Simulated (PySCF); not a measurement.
## Removal energies of Db⁶⁹⁺ from EOM-IP-GCCSD

Reference: closed-shell Db⁶⁹⁺, [Kr]; one electron is removed. Calculated with PySCF 2.14, two-component X2C-1e with screened spin-orbit coupling, an even-tempered Gaussian basis (17 s from 6 bohr⁻², ratio 2.6; 16 p from 7.8 bohr⁻², ratio 2.6; 11 d from 7.8 bohr⁻², ratio 2.6; 5 f from 8 bohr⁻², ratio 2.8); frozen [Ar] 3d10; the 110 highest virtual spinors dropped; of the others 74 kept and the rest restored at second order. No Breit or QED terms. Binding energies in eV.

```csv
level,Koopmans,second order,EOM-CCSD
4p1/2,5906.7,5906.2,5905.9
4p3/2,5265.0,5266.3,5266.5
```

For comparison, the ionisation energy of Db⁶⁹⁺ is 5260 ± 50 eV (theoretical estimate listed by NIST; NIST Atomic Spectra Database, ionization energies).

The PySCF run behind this took 3.1 s of wall time on one thread of Arm Neoverse V1. The host was shared with other jobs, which can slow a run. Work shared with other runs, such as the integrals, isn't counted.
